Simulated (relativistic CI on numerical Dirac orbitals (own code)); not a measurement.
## Level scheme of At XXXVIII

Computed by Dirac-Coulomb-Breit CI, KLI orbitals optimised for each configuration, a model potential for QED, unscaled Slater integrals (own radial code, finite nucleus).

Configuration list (outside the closed core [Ar] 3d10): 4s2.4p6.4d10.4f2, 4s2.4p6.4d9.4f3, 4s2.4p6.4d10.4f.5s, 4s2.4p5.4d10.4f3, 4s2.4p6.4d10.4f.5p, 4s2.4p6.4d10.5s2, 4s.4p6.4d10.4f3, 4s2.4p6.4d10.5s.5p, 4s2.4p6.4d10.4f.5d, 4s2.4p6.4d9.4f2.5s, 4s2.4p6.4d10.5p2, 4s2.4p6.4d10.5s.5d, 4s2.4p6.4d10.4f.5f, 4s2.4p6.4d9.4f2.5p, 4s2.4p6.4d10.5p.5d, 4s2.4p6.4d10.4f.5g, 4s2.4p6.4d10.4f.6s, 4s2.4p6.4d10.5d2, 4s2.4p6.4d10.4f.6p, 4s2.4p5.4d10.4f2.5s, 4s2.4p6.4d10.4f.6d, 4s2.4p6.4d10.4f.6g, 4s2.4p6.4d10.4f.7s, 4s.4p6.4d10.4f.5s2, 4s.4p6.4d10.4f.5p2. Double excitations out of closed p, d and f shells are left out; levels of such configurations are missing from the list, as are those of other unlisted configurations, and high levels can miss mixing partners.

The lowest level is 4s2.4p6.4d10.4f2 3H_4, with 83 % of that term; Hund's rules for 4s2.4p6.4d10.4f2 give 3H with J = 4, in agreement.

| No. | Configuration | Term | J | E (cm⁻¹) | % | Landé g | Lifetime (s) |
| --- | --- | --- | --- | --- | --- | --- | --- |
| 1 | 4s2.4p6.4d10.4f2 | 3H | 4 | 0 | 83 | 0.832 |  |
| 2 | 4s2.4p6.4d10.4f2 | 3F | 2 | 29540 | 77 | 0.746 | 1.14e+02 |
| 3 | 4s2.4p6.4d10.4f2 | 3H | 5 | 68837 | 100 | 1.028 | 1.40e-04 |
| 4 | 4s2.4p6.4d10.4f2 | 1G | 4 | 85722 | 45 | 1.068 | 3.79e-04 |
| 5 | 4s2.4p6.4d10.4f2 | 3F | 3 | 87252 | 100 | 1.079 | 2.46e-04 |
| 6 | 4s2.4p6.4d10.4f2 | 3P | 0 | 111550 | 84 |  | 2.03e-01 |
| 7 | 4s2.4p6.4d10.4f2 | 3H | 6 | 115051 | 72 | 1.115 | 6.31e-04 |
| 8 | 4s2.4p6.4d10.4f2 | 3P | 2 | 131322 | 44 | 1.154 | 1.82e-04 |
| 9 | 4s2.4p6.4d10.4f2 | 3P | 1 | 153724 | 100 | 1.496 | 4.80e-04 |
| 10 | 4s2.4p6.4d10.4f2 | 3F | 4 | 161850 | 58 | 1.135 | 1.01e-04 |
| 11 | 4s2.4p6.4d10.4f2 | 1I | 6 | 172666 | 72 | 1.043 | 1.20e-04 |
| 12 | 4s2.4p6.4d10.4f2 | 3P | 2 | 212042 | 54 | 1.252 | 9.08e-05 |
| 13 | 4s2.4p6.4d10.4f2 | 1S | 0 | 309777 | 84 |  | 3.05e-05 |
| 14 | 4d9.4f3(4I°) | 5H° | 3 | 2029530 | 44 | 0.718 | 4.67e-09 |
| 15 | 4d9.4f3(4I°) | 5H° | 4 | 2029793 | 35 | 0.928 | 1.98e-09 |
| 16 | 4d9.4f3(4I°) | 5G° | 2 | 2036987 | 83 | 0.390 | 4.38e-09 |
| 17 | 4d9.4f3(4I°) | 5I° | 5 | 2049989 | 27 | 0.956 | 2.51e-09 |
| 18 | 4d9.4f3(2D°) | 3D° | 2 | 2065590 | 25 | 1.173 | 1.74e-09 |
| 19 | 4d9.4f3(4I°) | 5K° | 6 | 2069957 | 27 | 0.945 | 1.56e-08 |
| 20 | 4d9.4f3(4I°) | 3L° | 7 | 2070707 | 36 | 0.940 | 2.38e-08 |
| 21 | 4d9.4f3(4F°) | 5D° | 1 | 2074765 | 36 | 1.141 | 7.61e-10 |
| 22 | 4d9.4f3(4I°) | 5H° | 5 | 2090054 | 35 | 1.082 | 2.30e-09 |
| 23 | 4d9.4f3(2D°) | 3F° | 4 | 2091295 | 24 | 1.115 | 1.89e-09 |
| 24 | 4d9.4f3(4F°) | 5F° | 3 | 2098075 | 33 | 1.153 | 2.32e-09 |
| 25 | 4d9.4f3(4G°) | 5D° | 0 | 2100713 | 78 |  | 2.03e-09 |
| 26 | 4d9.4f3(4I°) | 5G° | 4 | 2103531 | 37 | 1.053 | 4.72e-10 |
| 27 | 4d9.4f3(4I°) | 5H° | 6 | 2105438 | 43 | 1.122 | 2.73e-09 |
| 28 | 4d9.4f3(4I°) | 5G° | 3 | 2106586 | 44 | 0.969 | 2.59e-10 |
| 29 | 4d9.4f3(2K°) | 3H° | 4 | 2109759 | 30 | 1.056 | 7.40e-10 |
| 30 | 4d9.4f3(4S°) | 5D° | 3 | 2114253 | 26 | 1.177 | 3.08e-10 |

Energies count from the lowest computed level; ° marks odd parity; lifetimes are radiative, by E1, M1, E2, M2, E3 decay to levels of this space only. Percentages are summed over parent terms; the parents shown are those of the largest component, closed shells are left out there.

The mean weight of the leading LS term, summed over parents, in these 30 levels is 55 %, and that of the leading jj configuration (from the same eigenvectors) 83 %, so jj coupling describes them better and the LS labels are nominal.

At this charge energies of transitions that change n are usually good to better than 1 %, and those within a shell (Δn = 0) to a few per cent. Terms inside the open d or f shell come out 10 to 20 % too wide with unscaled integrals.

LS names give the leading component of a level, which can be under half, so a name can repeat, a term be missing and a line seem to break the LS rules.

Timing: the run behind this took 2.7 s on one thread of Arm Neoverse V2. The host was shared, so the time is rough.
